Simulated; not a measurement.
Two structures of C4H12AlBClF, singlet, reached by relaxing down either side of one saddle point (PBE0-D4/def2-TZVP). Energies are electronic, without zero-point energy. Program: an electronic-structure code. Basis: def2-TZVPP and def2-QZVPP. Cores are frozen in the correlated methods. Extrapolation: Hartree–Fock as exp(−7.88 √X), correlation as X^−2.97. First:

Al1  (-1.033, -0.723, -0.482)
C2  (-1.884, -1.912, 0.795)
C3  (-1.148, -0.817, -2.418)
Cl4  (-1.055, 1.425, 0.245)
B5  (0.976, 0.853, 0.514)
F6  (0.758, -0.552, -0.013)
C7  (1.815, 1.697, -0.504)
C8  (1.229, 0.827, 2.059)
H9  (-1.620, -2.958, 0.609)
H10  (-2.974, -1.843, 0.733)
H11  (-1.601, -1.677, 1.825)
H12  (-0.842, -1.800, -2.791)
H13  (-0.517, -0.067, -2.903)
H14  (-2.174, -0.651, -2.761)
H15  (1.462, 1.608, -1.534)
H16  (2.859, 1.363, -0.479)
H17  (1.810, 2.756, -0.236)
H18  (2.235, 0.438, 2.256)
H19  (1.185, 1.833, 2.483)
H20  (0.519, 0.199, 2.602)
(Å)

Second:

Al1  (-1.506, 0.051, -0.626)
C2  (-0.261, -0.984, 0.849)
C3  (-1.419, -0.759, -2.376)
Cl4  (-3.355, 0.292, 0.351)
B5  (0.616, 0.426, 0.613)
F6  (-0.462, 1.398, -0.346)
C7  (1.867, 0.249, -0.341)
C8  (0.751, 1.259, 1.948)
H9  (0.559, -1.494, 1.363)
H10  (-0.476, -1.722, 0.053)
H11  (-1.085, -0.969, 1.568)
H12  (-0.390, -0.907, -2.711)
H13  (-1.920, -0.127, -3.115)
H14  (-1.925, -1.729, -2.391)
H15  (2.300, 1.217, -0.605)
H16  (1.652, -0.283, -1.274)
H17  (2.651, -0.318, 0.174)
H18  (1.411, 0.743, 2.653)
H19  (1.197, 2.239, 1.757)
H20  (-0.204, 1.419, 2.457)
(Å)

(1) Which bonds change from the first to the second?

(2) Give the saddle point's structure and its height above each. (Judge from chemistry; the value comes from the calculation.)

The T1 diagnostic stays at or below 0.011.

## Answers

(1) C₄H₁₂AlBClF ([CH3][B]1([CH3])[F][Al]([CH3])([CH3])[Cl]1) → C₄H₁₂AlBClF ([CH3][B]1([CH3])[CH3][Al]([CH3])([Cl])[F]1); bonds formed: C2–B5; bonds broken: Cl4–B5; bonds weakened to dative contacts: Al1–C2, B5–F6.

(2) By the calculation: 30.6 kJ/mol above the first and 35.2 kJ/mol above the second (CCSD(T) at an estimated basis limit (MP2 extrapolated from triple and quadruple zeta, plus CCSD(T) − MP2 in triple zeta)).
Al1  (-1.457, -0.183, -0.510)
C2  (-0.403, -1.249, 0.819)
C3  (-1.500, -0.748, -2.366)
Cl4  (-3.240, 0.541, 0.385)
B5  (0.730, 0.772, 0.438)
F6  (-0.285, 1.309, -0.454)
C7  (2.023, 0.345, -0.324)
C8  (0.630, 1.317, 1.892)
H9  (0.671, -1.394, 0.943)
H10  (-0.735, -2.222, 0.418)
H11  (-0.846, -1.138, 1.810)
H12  (-0.506, -1.011, -2.740)
H13  (-1.901, 0.037, -3.013)
H14  (-2.140, -1.626, -2.495)
H15  (2.548, 1.259, -0.630)
H16  (1.823, -0.227, -1.232)
H17  (2.711, -0.222, 0.306)
H18  (1.175, 0.694, 2.604)
H19  (1.101, 2.308, 1.912)
H20  (-0.398, 1.438, 2.238)
(Å)

Ligand swaps between two centres remove the fluorinated layer in thermal atomic layer etching, and scramble precursors in the gas phase.

Labels in which every atom is bracketed show which atoms are joined, not bond orders.

For scale, one of the runs: CCSD(T)/def2-TZVPP, 438 basis functions, launched by `dft run in.yaml --threads 4 --pin off --events-out ev --progress --plain --max-ram 41984MiB --backend cuda --devices 0, --max-vram 37GiB`. Time: 34 s of wall clock on 4 CPU threads of an AMD EPYC 7R13 and a share of one NVIDIA H100; the host was shared. Peak host memory: 1 GiB.
